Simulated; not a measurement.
Reactions of C$_{3}$H$_{8}$OSi, SMILES `COC=C[SiH3]`.

Computed with an electronic-structure code on PBE0-D4/def2-TZVP structures; ΔE is electronic, products minus reactants. CCSD(T)/CBS adds triple-zeta CCSD(T) − MP2 to the extrapolated MP2 energy (def2 sets, frozen cores). Double bonds are as drawn, so ΔE can hold a change between cis and trans. DFT in def2-TZVPP. B3LYP here is the variant with VWN-RPA as its local correlation; programs differ in this. def2 core potentials past Kr. For Cd outer-core shells are correlated without core-valence functions, which leaves a few kJ/mol of doubt a bond. One conformer a species, not always the lowest.

```json
{"reaction": "`CO/C=C/[SiH3]` + `[OH][Al]([Cl])[Cl]` → `[SiH3][O][Al]([Cl])[Cl]` + `C=COC`", "ωB97X-V (eV)": "-0.99", "B3LYP-D4 (eV)": "-1.02", "PBE0-D4 (eV)": "-0.90", "CCSD(T)/CBS(def2) (eV)": "-1.00"}
{"reaction": "`CO/C=C/[SiH3]` → `CC(C)[Si]O`", "ωB97X-V (eV)": "-1.21", "B3LYP-D4 (eV)": "-1.21", "PBE0-D4 (eV)": "-1.27", "CCSD(T)/CBS(def2) (eV)": "-1.35"}
{"reaction": "`CO/C=C/[SiH3]` → `O[SiH]1CCC1`", "ωB97X-V (eV)": "-2.19", "B3LYP-D4 (eV)": "-1.96", "PBE0-D4 (eV)": "-2.22", "CCSD(T)/CBS(def2) (eV)": "-2.23"}
{"reaction": "`CO/C=C/[SiH3]` → `OC1([SiH3])CC1`", "ωB97X-V (eV)": "0.14", "B3LYP-D4 (eV)": "0.37", "PBE0-D4 (eV)": "0.13", "CCSD(T)/CBS(def2) (eV)": "0.23"}
{"reaction": "`CO/C=C/[SiH3]` → `OC/C=C/[SiH3]`", "ωB97X-V (eV)": "-0.04", "B3LYP-D4 (eV)": "-0.03", "PBE0-D4 (eV)": "-0.05", "CCSD(T)/CBS(def2) (eV)": "-0.12"}
{"reaction": "`CO/C=C/[SiH3]` → `CC1(O)C[SiH2]1`", "ωB97X-V (eV)": "0.29", "B3LYP-D4 (eV)": "0.46", "PBE0-D4 (eV)": "0.20", "CCSD(T)/CBS(def2) (eV)": "0.30"}
{"reaction": "`CO/C=C/[SiH3]` + `BCBC` → `CBCBC` + `O/C=C/[SiH3]`", "ωB97X-V (eV)": "-0.91", "B3LYP-D4 (eV)": "-0.91", "PBE0-D4 (eV)": "-0.98", "CCSD(T)/CBS(def2) (eV)": "-0.95"}
{"reaction": "`CO/C=C/[SiH3]` + `[OH][Cd][O][SiH3]` → `[SiH3][O][Cd][O][SiH3]` + `C=COC`", "ωB97X-V (eV)": "-0.99", "B3LYP-D4 (eV)": "-0.98", "PBE0-D4 (eV)": "-0.88", "CCSD(T)/CBS(def2) (eV)": "-0.97"}
{"reaction": "`CO/C=C/[SiH3]` + `N[SiH](N)Cl` → `N[Si](N)([SiH3])Cl` + `C=COC`", "ωB97X-V (eV)": "0.16", "B3LYP-D4 (eV)": "0.13", "PBE0-D4 (eV)": "0.08", "CCSD(T)/CBS(def2) (eV)": "0.17"}
{"reaction": "`CO/C=C/[SiH3]` → `C=C([SiH3])OC`", "ωB97X-V (eV)": "0.18", "B3LYP-D4 (eV)": "0.17", "PBE0-D4 (eV)": "0.20", "CCSD(T)/CBS(def2) (eV)": "0.17"}
```

Largest T1 diagnostic: 0.016, for `[OH][Cd][O][SiH3]`.

Wall times of runs on species here (5 to 15 atoms): PBE0-D4/def2-TZVPP single point (17 runs), 1.2 to 5.5 s each on 2 to 4 threads, plus one NVIDIA H100 GPU for one of the runs; wB97X-V/def2-TZVPP single point (17 runs), 3.4 to 12 s each on 2 to 4 threads, plus one NVIDIA H100 GPU for one of the runs; PBE0-D4/def2-TZVP relaxation (17 runs), 9.5 to 87 s each on 2 to 4 threads, plus one NVIDIA H100 GPU for 2 of the runs; CCSD(T)/def2-TZVPP single point (17 runs), 2.5 s to 8.6 min each on 2 to 4 threads, plus one NVIDIA H100 GPU for 2 of the runs. They ran on various AMD EPYC, Arm Neoverse and Intel Xeon processors (where recorded). Some hosts and some GPUs were shared with other jobs. The program was a development build.
